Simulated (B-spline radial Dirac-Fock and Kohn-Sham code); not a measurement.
The At atom: differential elastic cross section for electrons at 189 eV

Method: relativistic (Dirac) partial waves in the static field of the Dirac-Fock atom with Furness-McCarthy exchange, without polarisation or absorption potentials. Computed with a radial B-spline solver. Below a few hundred eV the neglected polarisation potential matters, most of all at small angles.

The run's input, task.json:

```json
{"items": [{
  "Z": 85,
  "q": 0,
  "cfg": [[1, 0, 2], [2, 0, 2], [2, 1, 6], [3, 0, 2], [3, 1, 6], [3, 2, 10], [4, 0, 2], [4, 1, 6], [4, 2, 10], [4, 3, 14], [5, 0, 2], [5, 1, 6], [5, 2, 10], [6, 0, 2], [6, 1, 5]],
  "A": 210,
  "rrms": 5.5391,
  "do": "elastic",
  "energies": [[189.0, 0]],
  "theta": [0, 10, 20, 30, 40, 50, 60, 70, 80, 90, 100, 110, 120, 130, 140, 150, 160, 170, 180]
}]}
```

Command: `python xray2_run.py task.json out`

```
θ (°)  dσ/dΩ (a₀²/sr)  Sherman function
    0            86.0             0.000
   10            48.4             0.003
   20            17.7             0.025
   30            6.24             0.070
   40            1.17             0.075
   50            1.04            -0.199
   60            1.74            -0.145
   70            1.32            -0.093
   80           0.568             0.027
   90           0.222             0.305
  100           0.110             0.366
  110          0.0596            -0.239
  120           0.180            -0.292
  130           0.366            -0.162
  140           0.310            -0.131
  150          0.0637            -0.205
  160          0.0382             0.180
  170           0.335             0.030
  180           0.534             0.000
```

The total elastic cross section is 27.3 a₀², the first transport cross section 5.57 a₀² and the second, weighted with (3/2) sin²θ, 9.92 a₀². The mean deflection is ⟨1 − cos θ⟩ = 0.204, and 4.1 % of the collisions scatter beyond 90°.

On this grid of angles the cross section has minima near 50°, 110°, 160°, from interference among the few low partial waves with large phase shifts.

Phase shifts modulo π (rad) for κ = −1 to −5: 1.034, -1.383, -0.892, -0.927, -1.304.
